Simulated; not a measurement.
Ideal-gas functions of BrFGeH2 (`[F][GeH2][Br]`) at 400 K and 1 bar, from a frequency run at PBE0-D4/def2-TZVP.

Molar mass 173.53 g/mol, point group Cs (symmetry number 1), electronic degeneracy 1, moments of inertia 41.645, 264.851, 299.647 u Å². Harmonic wavenumbers (cm⁻¹, unscaled): 171, 322, 530, 642, 709, 789, 850, 2191, 2208.

Use S(trans) = R[1.5 ln M + 2.5 ln T − 1.1517]; rotational temperatures θ = 24.2544 K / I; S(rot) = R[ln(√π/σ · √(T³/θAθBθC)) + 1.5]; for each mode x = 1.438777 ν̃/T, S = R[x/(eˣ − 1) − ln(1 − e⁻ˣ)] and H = RT x/(eˣ − 1); 1 cm⁻¹ = 0.0119627 kJ/mol; R = 8.31446 J/(mol·K).

Task: By hand: the entropy, in J/(mol·K).

Result: Translation 179.3. Rotation: θ = 0.5824, 0.0916, 0.0809 K, giving 114.6. Vibration, mode by mode: 12.49, 7.54, 4.10, 2.99, 2.47, 1.97, 1.65, 0.03, 0.03, in all 33.3. Electronic 0.0. Sum 327.2 J/(mol·K).

Task: By hand: H − E and G − E in kJ/mol, counted from the electronic energy.

Result: Zero-point energy ½ × 8412 × 0.0119627 = 50.3; thermal vibration 8.0; translation, rotation and pV give 4 RT = 13.3. H − E = 71.6 kJ/mol, and G − E = 71.6 − 400 × 327.2/1000 = -59.3 kJ/mol.

Vibration gives 10 % of the entropy.

Wall-clock times of runs on this molecule (5 atoms): PBE0-D4/def2-TZVP relaxation, 20 s; PBE0-D4/def2-TZVP vibrational analysis, 77 s. They ran on 2 threads (processor not recorded). The program was a development build.
